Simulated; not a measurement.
`N=CC=S` + `[SH][SnH3]` → `N=C[S][SnH3]` + `C=S`  (substitution at a C–C bond)

Calculated with an electronic-structure code (gas phase, PBE0-D4/def2-TZVP geometries, no zero-point term in ΔE). CBS: MP2 limit from def2 TZ/QZ plus the TZ coupled-cluster correction, frozen cores. This one scheme is used for every species. Functionals use def2-TZVPP. B3LYP here is the variant with VWN-RPA as its local correlation; programs differ in this. def2 core potentials past Kr. For Sn outer-core shells are correlated without core-valence functions, which leaves a few kJ/mol of doubt a bond. Each species was taken in one conformer, which may not be the lowest.

```csv
level,ΔE (kcal/mol),difference from CCSD(T)/CBS
PBE-D4,3.5,-1.3
r2SCAN-D4,4.2,-0.6
PBE0-D4,4.7,-0.1
B3LYP-D4,4.4,-0.4
ωB97X-V,5.1,0.3
ωB97M-V,5.2,0.4
B2PLYP,4.8,0.0
PBE,3.7,-1.1
r2SCAN,4.3,-0.5
PBE0,4.9,0.1
B3LYP,4.7,-0.1
HF/def2-TZVPP,6.3,1.5
MP2/def2-TZVPP,5.3,0.5
SCS-MP2/def2-TZVPP,5.3,0.5
CCSD/def2-TZVPP,5.7,0.9
CCSD(T)/def2-TZVPP,5.5,0.7
HF/def2-QZVPP,6.2,1.4
MP2/def2-QZVPP,4.8,0.0
SCS-MP2/def2-QZVPP,4.9,0.1
HF/CBS(def2),6.1,1.3
MP2/CBS(def2),4.6,-0.2
CCSD/CBS(def2),5.0,0.2
CCSD(T)/CBS,4.8,0
```

Largest T1 diagnostic among the species: 0.016.

From PBE to PBE0 (25 % exact exchange), in def2-TZVPP and without D4, ΔE moves by +1.2 kcal/mol. In def2-TZVPP, CCSD(T) changes the Hartree–Fock value by −0.9 kcal/mol (the triples alone add −0.2 kcal/mol) and MP2 changes it by −1.1 kcal/mol.

CCSD(T)/CBS has its own doubt, a few kJ/mol and more with outer-core shells, so smaller differences from it don't rank the levels.

Wall-clock times of runs on species here (4 to 9 atoms): PBE-D4/def2-TZVPP single point (4 runs), 0.7 to 2.2 s each on 2 to 4 threads; r2SCAN-D4/def2-TZVPP single point (4 runs), 1.4 to 4.4 s each on 2 to 4 threads; MP2/def2-QZVPP single point (3 runs), 4.4 to 19 s each on 2 to 4 threads; PBE0-D4/def2-TZVP vibrational analysis (3 runs), 12 to 80 s each on 2 threads. They ran on Arm Neoverse V1 or Arm Neoverse V2 (where recorded). Some hosts were shared with other jobs. The program was a development build.
